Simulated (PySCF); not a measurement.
## Structure from NMR data

An unknown has the formula C₃H₉BO. Its calculated NMR data are:

1H NMR (600 MHz, computed): δ 4.98 (br s, 1H), 0.97 (t, J = 9.3 Hz, 3H), 0.70 (q, J = 9.3 Hz, 2H), 0.34 (s, 3H).

13C{1H} NMR (computed): δ 15.3 (CH2), 11.1 (CH3), 5.8 (CH3).

PySCF calculation with structure optimised with PBE0-D3(BJ)/def2-SVP, couplings computed with B3LYP/pcJ-1 (spin–dipole term only in couplings to heteroatoms) and σ from GIAO-PBE0/pcSseg-1; no solvent model, non-relativistic Hamiltonian, one averaged value for each set of equivalent atoms, one conformer.

Shifts are taken against calculated references (same method and geometry level): 1H (σref 31.27), 13C (σref 184.41) vs TMS.

Deduce the structure.

Results:


1. 3 carbon signals for 3 carbons: no two carbons are equivalent.
2. Carbon types of the structure: 1 × CH2, 2 × CH3, leaving 1 H on heteroatoms.
3. δC 15.3: sp3 CH2 bonded to B.
4. δC 11.1: methyl carbon; saturated and bonded to C and H only.
5. δC 5.8: methyl carbon bonded to B.
6. δH 4.98: hydrogen on an oxygen bonded to B; labile proton, position sensitive to the medium.
7. δH 0.97: hydrogen on a methyl carbon.
8. δH 0.70: hydrogen on an sp3 CH2 bonded to B.
9. δH 0.34: hydrogen on a methyl carbon bonded to B.
10. The protons at 0.97 and 0.70 share a coupling of 9.3 Hz (vicinal).

The compound is SMILES CCB(C)O.

This is the structure that produced the data.

OH/NH shifts are gas-phase values; hydrogen bonding in solution moves them, usually downfield. A carbon bonded to boron is broadened by the quadrupolar boron nucleus and is often missing from a measured spectrum. Splittings below 1 Hz are ignored in the labels, and close J values are merged. Unscaled 3J(H,H) at this level run about 10 % above measured values. Shifts are as computed. Against solution values, carbons near 30 ppm lie about +2 ppm off and those near 130 ppm about +5 ppm. Of 1313 compounds with measured shifts, 239 miss one by over three times the rms of a fit or turn the order of signals round; such compounds aren't used in these exercises.

Wall times with 14 atoms in the input: PBE0/pcSseg-1 NMR shielding, 11 s; B3LYP/pcJ-1 indirect spin-spin coupling, 21 s. They ran on one thread of Arm Neoverse V2. The times give a sense of scale, and aren't a controlled comparison. The hosts were shared with other jobs.
